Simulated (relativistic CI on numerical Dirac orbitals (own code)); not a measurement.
Electric-dipole lines of Es XX

Method of calculation: Dirac-Coulomb-Breit CI, KLI orbitals optimised for each configuration, QED by a radiative potential, unscaled Slater integrals (own radial code, finite nucleus).

Configurations in the expansion (outside the closed core [Kr] 4d10 4f14 5s2): 5p⁶5d¹⁰6s², 5p⁶5d¹⁰6s5f, 5p⁶5d¹⁰6s6p, 5p⁶5d¹⁰6s6d, 5p⁶5d⁹6s²5f, 5p⁶5d¹⁰6s6f, 5p⁶5d¹⁰5f6d, 5p⁶5d¹⁰6p6d, 5p⁶5d¹⁰5f5g, 5p⁶5d¹⁰6s6g, 5p⁶5d¹⁰6s5g, 5p⁶5d¹⁰5g6p, 5p⁶5d¹⁰6s7s, 5p⁶5d⁹6s²5g, 5p⁶5d⁹6s²6p, 5p⁶5d¹⁰6s7p, 5p⁵5d¹⁰6s²5f, 5p⁶5d¹⁰5f6g, 5p⁶5d¹⁰6p6g, 5p⁶5d¹⁰5f², 5p⁶5d⁹5f³, 5p⁶5d¹⁰6p², 5p⁶5d⁹5f6p², 5p⁶5d¹⁰5f6p, 5p⁶5d⁹5f²6p, 5p⁶5d¹⁰6d², 5p⁶5d⁹5f6d², 5p⁶5d¹⁰5g², 5p⁶5d⁹5f5g², 5p⁶5d¹⁰5f6f, 5p⁶5d⁹5f²6f. Double excitations out of closed p, d and f shells are left out; levels of such configurations are missing from the list, as are those of other unlisted configurations, and high levels can miss mixing partners. Some configurations lack a partner that the ground configuration has and come out too high, among them 5p⁶5d⁹6s²5g, 5p⁶5d⁹6s²6p, 5p⁵5d¹⁰6s²5f.

| λ vac (Å) | Lower | Upper | A (s⁻¹) | log gf | S velocity/length |
| --- | --- | --- | --- | --- | --- |
| 64.282 | 5p⁶5d¹⁰6s² ¹S0 [1] | 5p⁶5d⁹6s²5f ¹P°1 [400] | 2.65e+12 | 0.69 | 0.54 |
| 64.311 | 5p⁶5d¹⁰6s² ¹S0 [1] | 5p⁶5d⁹6s²5f ¹P°1 [399] | 2.34e+12 | 0.64 | 0.54 |
| 66.781 | 5p⁶5d¹⁰6s² ¹S0 [1] | 5p⁶5d⁹6s²6p ¹P°1 [267] | 7.67e+11 | 0.19 | 0.72 |
| 67.772 | 5p⁶5d¹⁰6s² ¹S0 [1] | 5p⁶5d⁹6s²5f ¹P°1 [219] | 2.95e+12 | 0.78 | 0.56 |
| 90.513 | 5p⁶5d¹⁰6s5f ³F°3 [3] | 5p⁶5d¹⁰6s5g ¹G4 [86] | 1.91e+11 | 0.32 | 0.91 |
| 91.319 | 5p⁶5d¹⁰6s5f ³F°2 [2] | 5p⁶5d¹⁰6s5g ³G3 [84] | 7.88e+11 | 0.84 | 0.89 |
| 91.666 | 5p⁶5d¹⁰6s5f ³F°3 [3] | 5p⁶5d¹⁰6s5g ³G4 [83] | 6.28e+11 | 0.85 | 0.89 |
| 92.924 | 5p⁶5d¹⁰6s5f ¹F°3 [5] | 5p⁶5d¹⁰6s5g ¹G4 [86] | 6.70e+11 | 0.89 | 0.90 |
| 93.309 | 5p⁶5d¹⁰6s5f ³F°4 [4] | 5p⁶5d¹⁰6s5g ³G5 [82] | 8.24e+11 | 1.07 | 0.89 |
| 96.175 | 5p⁶5d¹⁰5f² ¹I6 [18] | 5p⁶5d¹⁰5f5g ¹K°7 [138] | 3.20e+11 | 0.82 | 0.73 |
| 97.336 | 5p⁶5d¹⁰5f² ³H5 [10] | 5p⁶5d¹⁰5f5g ³I°6 [109] | 1.50e+11 | 0.44 | 0.75 |
| 98.082 | 5p⁶5d¹⁰5f² ³H6 [13] | 5p⁶5d¹⁰5f5g ³I°7 [115] | 2.25e+11 | 0.69 | 0.74 |
| 98.108 | 5p⁶5d¹⁰5f² ³F4 [16] | 5p⁶5d¹⁰5f5g ¹H°5 [122] | 2.43e+11 | 0.59 | 0.74 |
| 130.13 | 5p⁶5d¹⁰6s5f ³F°4 [4] | 5p⁶5d¹⁰6s6d ³D3 [40] | 1.02e+11 | 0.26 | 0.84 |
| 150.55 | 5p⁶5d¹⁰6s6p ³P°1 [7] | 5p⁶5d¹⁰6s6d ³D2 [39] | 2.49e+11 | 0.63 | 0.97 |
| 160.42 | 5p⁶5d¹⁰5f6p ³G3 [20] | 5p⁶5d¹⁰5f6d ³H°4 [44] | 1.30e+11 | 0.66 | 0.76 |
| 161.01 | 5p⁶5d¹⁰5f6p ³G4 [24] | 5p⁶5d¹⁰5f6d ³H°5 [50] | 1.19e+11 | 0.71 | 0.77 |
| 189.45 | 5p⁶5d¹⁰6s5f ¹F°3 [5] | 5p⁶5d¹⁰5f6p ¹D2 [35] | 7.96e+10 | 0.33 | 1.53 |
| 191.08 | 5p⁶5d¹⁰6s5f ³F°2 [2] | 5p⁶5d¹⁰5f6p ³F2 [29] | 6.64e+10 | 0.26 | 1.54 |
| 191.88 | 5p⁶5d¹⁰6s5f ³F°4 [4] | 5p⁶5d¹⁰5f6p ¹G4 [34] | 4.26e+10 | 0.33 | 1.55 |
| 191.94 | 5p⁶5d¹⁰6s5f ³F°4 [4] | 5p⁶5d¹⁰5f6p ³G5 [33] | 7.86e+10 | 0.68 | 1.43 |
| 192.05 | 5p⁶5d¹⁰6s5f ³F°3 [3] | 5p⁶5d¹⁰5f6p ³G4 [30] | 7.26e+10 | 0.56 | 1.44 |
| 192.16 | 5p⁶5d¹⁰6s6d ³D2 [39] | 5p⁶5d¹⁰6p6d ³D°3 [139] | 2.28e+11 | 0.95 | 0.93 |
| 195.76 | 5p⁶5d¹⁰6s5f ¹F°3 [5] | 5p⁶5d¹⁰5f6p ³D3 [32] | 5.41e+10 | 0.34 | 1.59 |
| 196.19 | 5p⁶5d¹⁰6s5f ³F°3 [3] | 5p⁶5d¹⁰5f6p ³F3 [28] | 4.14e+10 | 0.22 | 1.60 |
| 197.82 | 5p⁶5d¹⁰5f6d ³H°4 [44] | 5p⁶5d¹⁰5f6f ³I5 [366] | 1.54e+11 | 1.00 | 1.25 |
| 198.41 | 5p⁶5d¹⁰6s² ¹S0 [1] | 5p⁶5d¹⁰6s6p ¹P°1 [26] | 9.66e+10 | 0.23 | 0.66 |
| 199.46 | 5p⁶5d¹⁰6s6d ³D3 [40] | 5p⁶5d¹⁰6p6d ³F°4 [156] | 2.43e+11 | 1.12 | 0.94 |
| 216.08 | 5p⁶5d¹⁰6s6p ³P°2 [25] | 5p⁶5d¹⁰6s6d ³D3 [40] | 1.14e+11 | 0.75 | 0.92 |
| 239.52 | 5p⁶5d¹⁰5f6p ³G5 [33] | 5p⁶5d¹⁰5f6d ³H°6 [60] | 6.66e+10 | 0.87 | 0.64 |

Terms are leading LS components. Brackets give the number of a level in order of energy, since labels repeat. The list gives strong lines, with weight on those to low levels, among the lowest 400 of 5461 levels, so that lines to higher ones, which can be the strongest, are missing. Levels whose partners in the same complex of configurations lie outside the list can be far off, and so can their lines. Rates are taken at the computed energies, electric ones in the length gauge. A velocity-to-length ratio far from 1 marks an uncertain rate.

At this charge transitions that keep the count of f electrons are usually good to a few per cent. Terms inside the open d or f shell come out 10 to 20 % too wide with unscaled integrals. Levels that differ in their count of f electrons can be misplaced by several ten thousand cm⁻¹, since the correlation energy of f electrons is missing or only estimated; rates across such gaps can be off by orders of magnitude.

(1) From the table, what is the radiative lifetime of 5p⁶5d¹⁰6s5g ¹G4?

Answers

(1) The listed rates from this level add up to about 8.61e+11 s⁻¹, 100 % of its decay; with all channels τ = 1.16e-12 s.

LS names give the leading component of a level, which can be under half, so a name can repeat, a term be missing and a line seem to break the LS rules.

Time and hardware: the calculation behind this took 7 s on one thread of Intel Xeon 6975P-C (Granite Rapids). The host was shared with other jobs.
